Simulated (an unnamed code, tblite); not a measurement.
AlCl3 adduct: vertical triplet (eV) at several levels, gas phase, relaxed structures; the unnamed code, xTB through tblite. xTB has no spin-polarisation term. A dash marks a value that wasn't run or was left out as unsound. The structures are stationary points that may keep the symmetry of their start. Remarks come from the PBE and PBE0 runs and from stability tests at other levels; not every state was tested. HOMO above LUMO (over both spins in singlets and doublets, within one spin in higher multiplets; at PBE or PBE0), or a gap under 0.15 eV within one spin, warns that the state may not be the lowest or that an electron is smeared out.

```
                  species    state          geometry  GFN1-xTB  GFN2-xTB  PBE-D4/def2-TZVP  r2SCAN-D4/def2-TZVP  PBE0-D4/def2-TZVP                                                                            remarks
    Al(H2S)Cl3 (AlH2SCl3)  singlet  PBE0-D4/def2-SVP      5.76      5.75              5.87                 6.05               6.24                                                                                  –
    Al(PF3)Cl3 (AlPCl3F3)  singlet   PBE-D4/def2-SVP      5.47      6.10              5.43                 5.56               5.84                                                                                  –
    Al(PH3)Cl3 (AlPH3Cl3)  singlet   PBE-D4/def2-SVP      5.64      5.33              5.81                 5.99               6.20                                                                                  –
 Al(SMe2)Cl3 (C2H6AlCl3S)  singlet   PBE-D4/def2-SVP      5.45      5.06              5.70                 5.87               6.03                                                                                  –
Al(PMe2H)Cl3 (C2H7AlCl3P)  singlet   PBE-D4/def2-SVP      5.57      5.71              5.66                 5.87               6.05                                                                                  –
   Al(py)Cl3 (C5H5AlCl3N)  singlet   PBE-D4/def2-SVP      3.97      3.64                 –                 3.98               4.11  gap within one spin near zero at PBE or PBE0 (triplet), HOMO above LUMO (triplet)
```

Over the 5 species that have every level, the mean is 5.58 at GFN1-xTB, 5.59 at GFN2-xTB, 5.69 at PBE-D4/def2-TZVP, 5.87 at r2SCAN-D4/def2-TZVP, 6.07 at PBE0-D4/def2-TZVP.

Timing: 94 timed runs behind this (inputs of 7 to 15 atoms), on 1 to 4 threads of various AMD EPYC and Intel Xeon processors, plus one NVIDIA H100 GPU for 16 of the runs. For example: PBE0-D4/def2-TZVP single point in the unnamed code (18 runs), 1.1 s to 2.2 min each on 2 to 4 threads, plus one NVIDIA H100 GPU for 6 of the runs. Each time covers all that its run computed. The hosts and some GPUs were shared with other jobs. The unnamed code was a development build.
